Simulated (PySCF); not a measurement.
The vertical singlet excitations below were computed for one of the candidates. Level of theory: TDDFT B3LYP/def2-SVPD, vertical, gas phase, core orbitals frozen in the response in PySCF 2.14.0, density-fitted response routines. Geometries: PBE0-D3(BJ)/def2-SVP, one conformer each.

```
state  E (eV)       f
   S1    6.18   0.018
   S2    6.58   0.046
   S3    7.16   0.171
   S4    7.29   0.017
   S5    7.36   0.033
   S6    7.46  0.0046
   S7    7.60   0.017
   S8    7.71  0.0032
   S9    7.82   0.046
  S10    7.85   0.061
```

Question: Which candidate is it? All have the formula C4H9F3Si2.
A. `FC(F)(F)[Si@H]1CCC[SiH2]1`
B. `C[SiH2]/C=C(/[SiH3])C(F)(F)F`
C. `C[Si@H]1C[Si@H](C(F)(F)F)C1`

Answer: A. Its S1 lies at 6.18 eV; the nearest of the others has S1 at 6.54 eV. S1 is HOMO→LUMO (94%). Löwdin shares by element: HOMO silicon 53%, carbon 23% or more (atoms not listed hold the other 24%); LUMO silicon 45%, carbon 14% or more (atoms not listed hold the other 41%). At the same level the other candidates give, for their lowest levels:
- `C[SiH2]/C=C(/[SiH3])C(F)(F)F`: 5.50 eV (f 0.001); 6.07 eV (f 0.401); 6.38 eV (f 0.004); 6.86 eV (f 0.040); 6.96 eV (f 0.014); T1 3.93 eV; HOMO -8.19, LUMO -1.84 eV
- `C[Si@H]1C[Si@H](C(F)(F)F)C1`: 6.54 eV (f 0.000); 6.69 eV (f 0.016); 7.04 eV (f 0.001); 7.22 eV (f 0.002); 7.53 eV (f 0.195); T1 6.34 eV; HOMO -7.74, LUMO -0.11 eV
Triplets come from the Tamm–Dancoff approximation.

Cost: 3 timed runs behind this (TDDFT B3LYP/def2-SVPD; inputs of 18 atoms) took 10 to 16 min of wall time each, on one thread of Arm Neoverse N1 or Intel Xeon at 2.5 GHz. The hosts were shared with other jobs.
